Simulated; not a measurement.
Values are calculated unless marked as measured or tabulated.
Species: Nd II. Configuration: [Kr] 4d10 4f4 5s1.5 5p6 6s1.5 (fractional occupations, a model configuration).

Code: a radial shooting solver on a logarithmic mesh with Libxc functionals. Model: scalar-relativistic Kohn-Sham, B86b exchange with PBE correlation, spin-polarised, spherical densities, finite nucleus; open shells are filled with parallel spins first (spin-orbit coupling, left out, can overturn this in heavy ions); Fermi nuclear charge, rms radius 4.9123 fm.

Energy parts (eV):
total: -261870.41
kinetic: 278684.51
electron-nucleus: -635484.24
Hartree: 100994.87
exchange-correlation: -6065.55

Orbitals (lengths in bohr, moments of r in powers of bohr; <r^-3> diverges for s and p1/2; r(max) is where P^2 peaks; r(90%) holds 90 % of the orbital's charge):
| orbital | occ. | eigenvalue (eV) | <r^-3> | r(max) | r(90%) |
|---|---|---|---|---|---|
| 1s up | 1 | -43410.86 | - | 0.01510 | 0.0426 |
| 1s down | 1 | -43410.80 | - | 0.01510 | 0.0426 |
| 2s up | 1 | -7028.543 | - | 0.08549 | 0.156 |
| 2s down | 1 | -7028.503 | - | 0.08549 | 0.156 |
| 2p up | 3 | -6284.289 | 9018 | 0.06892 | 0.145 |
| 2p down | 3 | -6284.251 | 9018 | 0.06892 | 0.145 |
| 3s up | 1 | -1531.793 | - | 0.2437 | 0.391 |
| 3s down | 1 | -1530.677 | - | 0.2437 | 0.390 |
| 3p up | 3 | -1297.021 | 1835 | 0.2387 | 0.396 |
| 3p down | 3 | -1295.909 | 1837 | 0.2387 | 0.396 |
| 3d up | 5 | -971.1463 | 250.5 | 0.1961 | 0.377 |
| 3d down | 5 | -970.2807 | 250.8 | 0.1960 | 0.377 |
| 4s up | 1 | -312.6280 | - | 0.5653 | 0.873 |
| 4s down | 1 | -309.5923 | - | 0.5651 | 0.872 |
| 4p up | 3 | -235.7808 | 398.4 | 0.5901 | 0.936 |
| 4p down | 3 | -232.7138 | 398.7 | 0.5898 | 0.935 |
| 4d up | 5 | -126.5255 | 44.77 | 0.6190 | 1.06 |
| 4d down | 5 | -123.3981 | 44.82 | 0.6184 | 1.06 |
| 4f up | 4 | -11.3624 | 5.052 | 0.6627 | 1.83 |
| 4f down | 0 | -8.4776 | 4.871 | 0.6630 | 1.97 |
| 5s up | 1 | -49.8279 | - | 1.314 | 2.09 |
| 5s down | 0.5 | -47.4235 | - | 1.323 | 2.12 |
| 5p up | 3 | -30.9935 | 56.33 | 1.483 | 2.47 |
| 5p down | 3 | -29.0708 | 53.33 | 1.501 | 2.52 |
| 5d up | 0 | -9.0763 | 2.939 | 2.061 | 4.13 |
| 5d down | 0 | -8.0904 | 2.587 | 2.126 | 4.33 |
| 6s up | 1 | -9.2459 | - | 3.428 | 5.52 |
| 6s down | 0.5 | -8.6134 | - | 3.487 | 5.65 |
| 6p up | 0 | -5.9550 | 6.110 | 4.229 | 6.89 |
| 6p down | 0 | -5.4591 | 5.676 | 4.342 | 7.14 |

The highest occupied level is 6s down at -8.613 eV. The configuration is held as typed, so some empty levels lie below it. Summed over all electrons, <r^2> = 65.29 bohr^2, which gives a Langevin (diamagnetic) susceptibility term of -51.7 x 10^-6 cm^3/mol. The electron density at the nucleus is 4.725e+05 e/bohr^3 (large components only). The density falls to 0.001 e/bohr^3 at r = 4.85 bohr. Spin moment in Bohr magnetons: 5. The spin density at the nucleus is 115.3 e/bohr^3 (1s 0.4, 2s -0.1, 3s -5.8, 4s -0.5, 5s 107.6, 6s 13.7).

The run behind this took 0.35 s on one thread (processor not recorded).
